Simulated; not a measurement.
Coulomb parameter of the 5f shell of the neptunium ion Np+ in the model configuration [Rn] 5f3 6d2 7s1, as a second difference U = [E(n + 0.25) + E(n - 0.25) - 2 E(n)] / (0.25)^2 with all orbitals relaxed. "Bare": the charge of the atom changes with n. "Screened": the 6d shell takes up the change at fixed total charge, which measures U(5f,5f) + U(6d,6d) - 2 U(5f,6d). Method: scalar-relativistic Kohn-Sham, PBE, spin-unpolarised, spherical densities, point nucleus; computed with a radial shooting solver on a logarithmic mesh with Libxc functionals. Estimate both.

Answer. U(bare) = 11.688 eV, U(screened by 6d) = 2.456 eV, against the Slater integral F0(5f,5f) = 18.745 eV with frozen orbitals.

Run times: 5 timed runs behind this took 0.21 to 0.26 s of wall time each (median 0.23 s), on one thread (processor not recorded).
